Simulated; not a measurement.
Kinetic energies: the exact non-interacting value of the Kohn-Sham orbitals and orbital-free approximations, as 100 (|E| - |E exact|)/|E exact|, negative where the magnitude is too small. Species: Eu2+ [Xe] 4f7; Ga2+ [Ar] 3d10 4s1. Method: non-relativistic Kohn-Sham, PBE, spin-polarised, spherical densities, point nucleus; computed with a radial shooting solver on a logarithmic mesh with Libxc functionals. Every spin shell is full or empty, so the densities are truly spherical. Functionals are evaluated on that one density, not self-consistently.

| functional | Eu2+ | Ga2+ |
|---|---|---|
| exact (hartree) | 10422.7 | 1922.35 |
| Thomas-Fermi | -5.01 | -6.26 |
| von Weizsacker | -61.50 | -51.16 |
| TF + vW | +33.48 | +42.57 |
| TF + vW/5 | +2.69 | +3.51 |
| APBEK | +0.03 | +0.01 |
| revAPBEK | +0.19 | +0.25 |
| Perdew 92 | -0.73 | -0.82 |
| LKT | +17.48 | +23.09 |
| PG1 | +13.67 | +18.29 |
| DePristo-Kress | -0.20 | -0.17 |
| Ernzerhof | -0.49 | -0.45 |

Of two timed runs behind this, the shorter took 0.14 s of wall time and the longer 0.24 s, on one thread (processor not recorded).
